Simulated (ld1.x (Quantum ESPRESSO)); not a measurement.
# Cutoff test, manganese (Mn), TM semilocal

Mn (Z = 25), norm-conserving Troullier–Martins (semilocal form), made with ld1.x (Quantum ESPRESSO) 7.5 (PBEsol, scalar-relativistic). Core [Ar], reference 3d5 4s2 4p0. Waves: 4s (bound): rc 2.55 bohr; 4p (bound, empty): rc 2.50 bohr; 3d (bound): rc 1.20 bohr. Local part: the d channel. Core correction: Bessel-smoothed model core inside 0.90 bohr.

The pseudo-atom Hamiltonian at the reference potential is diagonalised in spherical Bessel functions j_l(qr) that vanish at 20 bohr, with q² up to the cutoff. All-electron valence levels (Ry): 4s -0.3766, 4p -0.0990, 3d -0.4994.

Problem. How do the lowest levels (Ry) of each channel move with the cutoff, and are there ghosts?

Solution.

```json
{"cutoff (Ry)": "8", "s #1": "-0.3744", "s #2": "0.0058", "p #1": "-0.0988", "d #1": "0.0394", "d #2": "0.1193", "Σ f·Δε (mRy)": "2699.0"}
{"cutoff (Ry)": "15", "s #1": "-0.3756", "s #2": "0.0057", "p #1": "-0.0989", "d #1": "0.0389", "d #2": "0.1146", "Σ f·Δε (mRy)": "2694.1"}
{"cutoff (Ry)": "30", "s #1": "-0.3766", "s #2": "0.0056", "p #1": "-0.0990", "d #1": "0.0371", "d #2": "0.1000", "Σ f·Δε (mRy)": "2683.1"}
{"cutoff (Ry)": "45", "s #1": "-0.3766", "s #2": "0.0056", "p #1": "-0.0990", "d #1": "0.0172", "d #2": "0.0566", "Σ f·Δε (mRy)": "2583.1"}
{"cutoff (Ry)": "60", "s #1": "-0.3766", "s #2": "0.0056", "p #1": "-0.0990", "d #1": "-0.1504", "d #2": "0.0434", "Σ f·Δε (mRy)": "1745.2"}
{"cutoff (Ry)": "90", "s #1": "-0.3766", "s #2": "0.0056", "p #1": "-0.0990", "d #1": "-0.4248", "d #2": "0.0418", "Σ f·Δε (mRy)": "373.1"}
{"cutoff (Ry)": "140", "s #1": "-0.3766", "s #2": "0.0056", "p #1": "-0.0990", "d #1": "-0.4985", "d #2": "0.0416", "Σ f·Δε (mRy)": "4.6"}
{"cutoff (Ry)": "200", "s #1": "-0.3766", "s #2": "0.0056", "p #1": "-0.0990", "d #1": "-0.4993", "d #2": "0.0416", "Σ f·Δε (mRy)": "0.6"}
{"cutoff (Ry)": "400", "s #1": "-0.3766", "s #2": "0.0056", "p #1": "-0.0990", "d #1": "-0.4995", "d #2": "0.0416", "Σ f·Δε (mRy)": "0.0"}
```

Result: no extra level below or beside the all-electron valence levels (s, p, d tested); the semilocal form is local in each channel, so this says nothing of the separable form that plane-wave codes build from it; 10 mRy is reached at 140 Ry and 1 mRy at 160 Ry.

The calculation behind this took 0.98 s of wall time on one thread (processor not recorded).
